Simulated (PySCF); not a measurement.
PySCF was given this input:
```python
from pyscf import gto, scf, dft

mol = gto.M(
    atom='''
C     1.466451   -0.103800    0.026186
B     0.000000    0.000000   -0.000000
C    -1.466451    0.103800   -0.026186
H     1.842185   -0.954529   -0.554860
H     1.962208    0.784280   -0.383778
H     2.263386   -0.358282    2.053564
H    -1.958855   -0.698401    0.536436
H    -1.877252    0.056299   -1.041823
H    -1.833204    1.043393    0.404150
''',
    basis='6-31g',
    charge=1,
    spin=0,
    verbose=4,
)

mf = dft.RKS(mol)
mf.xc = 'blyp'
mf.kernel()
```

**Question.** Give the number of basis functions at the level BLYP/6-31G (PySCF).

**Answer.** 39

**Question.** Give the Mulliken (on the basis functions themselves) charges in atom order at the level BLYP/6-31G.

**Answer.** C1 -0.41, B2 0.52, C3 -0.60, H4 0.25, H5 0.25, H6 0.20, H7 0.26, H8 0.26, H9 0.26
